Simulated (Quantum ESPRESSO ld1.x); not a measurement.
Problem. The table gives one normalised radial function P(r) = r R(r) (large component) of Cf4+ in [Rn] 5f8 (r in bohr). Method: Dirac Kohn-Sham, revPBE, spin-unpolarised, spherical densities, point nucleus; open shells fill j = l - 1/2 first; computed with ld1.x of Quantum ESPRESSO 7.5.

r            P
0.0005121   0.0000
0.0006885   0.0000
0.0009183   0.0000
0.001235    0.0000
0.001647    0.0001
0.002214    0.0002
0.002953    0.0005
0.00397     0.0010
0.005295    0.0023
0.007119    0.0052
0.009495    0.0111
0.01277     0.0236
0.01703     0.0477
0.02289     0.0938
0.03053     0.1702
0.04105     0.2877
0.05475     0.4255
0.07361     0.5296
0.09818     0.4810
0.132       0.1654
0.1761     -0.3471
0.2367     -0.7373
0.3157     -0.5511
0.4244      0.2606
0.5661      1.0864
0.7611      1.3117
1.015       0.9212
1.365       0.4034
1.82        0.1125
2.447       0.0168
3.264       0.0013
4.389       0.0000

Which n and l does it have? It may be an empty orbital.

Solution. n = 5, l = 2: the number of nodes gives n - l - 1 = 2, the rise at small r points to l (this Dirac orbital starts as r^gamma with gamma = sqrt((l + 1)^2 - (Z/c)^2) = 2.91; the j = 5/2 orbital of l + 1 starts with the same power, but with a smaller coefficient, and then steepens), and the extent must fit the shell. The curve is that of 5d5/2; the two j differ most near the nucleus, where j = l - 1/2 has the larger amplitude, and in heavy atoms j = l - 1/2 is also the more compact. 5d5/2: eigenvalue -167.14 eV, 2 radial nodes at r = 0.146, 0.391 bohr, <r> = 0.782 bohr, 90 % of the charge inside 1.14 bohr.

Run time: the run behind this took 0.87 s (wall time) on one thread (processor not recorded).
